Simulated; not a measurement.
A set of 12 reactions (carbene extrusion), with CCSD(T)/CBS values in kJ/mol:

| reaction | ΔE |
| --- | --- |
| `CBBN` → `BBN` + `[CH2]` (triplet) | 481.7 |
| `CC(=O)C(F)F` → `CC(=O)F` + `[CH]F` | 323.8 |
| `B[SiH2]CCl` → `B[SiH2]Cl` + `[CH2]` (triplet) | 307.2 |
| `COB(Cl)Cl` → `[CH2]` (triplet) + `OB(Cl)Cl` | 384.5 |
| `C[C@@H]1CCC[C@H](C)C1` → `CC1CCCCC1` + `[CH2]` (triplet) | 444.5 |
| `C[N]=[Mo](=[O])([F])[O]C` → `[CH2]` (triplet) + `C[N]=[Mo](=[O])([OH])[F]` | 390.8 |
| `B/C=C/CO` → `[CH2]` (triplet) + `B/C=C/O` | 390.3 |
| `Cc1cncs1` → `[CH2]` (triplet) + `c1cscn1` | 446.3 |
| `C[O][Sn]([CH3])([F])[S]C` → `[CH2]` (triplet) + `C[O][Sn]([CH3])([F])[SH]` | 419.1 |
| `CN[SiH](N)S` → `[CH2]` (triplet) + `N[SiH](N)S` | 395.2 |
| `COB(C)S` → `[CH2]` (triplet) + `COBS` | 485.9 |
| `FCC[SiH3]` → `FC[SiH3]` + `[CH2]` (triplet) | 463.4 |

Program: an electronic-structure code. Geometries: PBE0-D4/def2-TZVP. ΔE: electronic, gas phase. CCSD(T)/CBS adds triple-zeta CCSD(T) − MP2 to the extrapolated MP2 energy (def2 sets, frozen cores). This one scheme is used for every species. Double bonds are as drawn, so ΔE can hold a change between cis and trans. Functionals use def2-TZVPP. B3LYP here is the variant with VWN-RPA as its local correlation; programs differ in this. Triplets are unrestricted, without spin–orbit coupling. Elements past krypton have def2 core potentials. For Mo, Sn outer-core shells are correlated without core-valence functions, which leaves a few kJ/mol of doubt a bond. Each species was taken in one conformer, which may not be the lowest. Close contacts that the SMILES don't draw, and that count in the energies: Cl···B 2.22 Å in `B[SiH2]CCl`.

(1) Give the mean, mean absolute and largest difference (level minus CCSD(T)/CBS, kJ/mol) for: r2SCAN-D4, PBE0-D4, B3LYP-D4, ωB97M-V, PBE, r2SCAN, PBE0, HF/def2-TZVPP, MP2/def2-TZVPP, CCSD/def2-TZVPP, HF/def2-QZVPP, SCS-MP2/def2-QZVPP, HF/CBS(def2), MP2/CBS(def2). (Estimate.)

The largest T1 diagnostic in the set is 0.022, for `C[N]=[Mo](=[O])([OH])[F]` (customary mark 0.02).

CCSD(T)/CBS is a level of theory with its own doubt, and the functionals carry their triple-zeta basis error, so these figures describe this set and don't rank the functionals.

## Answers

(1) Computed: 
```
             level    mean  mean absolute  largest
         r2SCAN-D4   -19.6           22.2    -36.9
           PBE0-D4    -0.3            4.9     19.6
          B3LYP-D4    -6.8            6.8    -14.3
           ωB97M-V     1.6            2.9      6.6
               PBE     0.5            5.2     17.6
            r2SCAN   -21.6           23.9    -38.5
              PBE0    -6.5            8.8    -17.8
     HF/def2-TZVPP  -142.5          142.5   -193.7
    MP2/def2-TZVPP     2.7            3.5     17.0
   CCSD/def2-TZVPP   -22.0           22.0    -30.5
     HF/def2-QZVPP  -142.5          142.5   -194.2
SCS-MP2/def2-QZVPP     8.9            8.9     11.8
      HF/CBS(def2)  -142.5          142.5   -194.2
     MP2/CBS(def2)    13.3           13.3     22.3
```

Wall-clock times of runs on species here (3 to 24 atoms): PBE0-D4/def2-TZVPP single point (26 runs), 0.5 to 11 s each on 2 to 8 threads, plus one NVIDIA H100 GPU for 5 of the runs; B3LYP-D4/def2-TZVPP single point (26 runs), 0.66 to 12 s each on 2 to 8 threads, plus one NVIDIA H100 GPU for 5 of the runs; B97M-V/def2-TZVPP single point (21 runs), 1.1 to 16 s each on 2 to 8 threads, plus one NVIDIA H100 GPU for 2 of the runs; wB97M-V/def2-TZVPP single point (26 runs), 1.6 to 23 s each on 2 to 8 threads, plus one NVIDIA H100 GPU for 5 of the runs; PBE0-D4/def2-TZVP relaxation (26 runs), 2.4 s to 2.1 min each on 2 to 8 threads, plus one NVIDIA H100 GPU for 5 of the runs; PBE0-D4/def2-TZVP vibrational analysis (21 runs), 1.9 s to 4.2 min each on 2 to 8 threads, plus one NVIDIA H100 GPU for 2 of the runs. They ran on various AMD EPYC, Arm Neoverse and Intel Xeon processors (where recorded). Some hosts and some GPUs were shared with other jobs. The program was a development build.
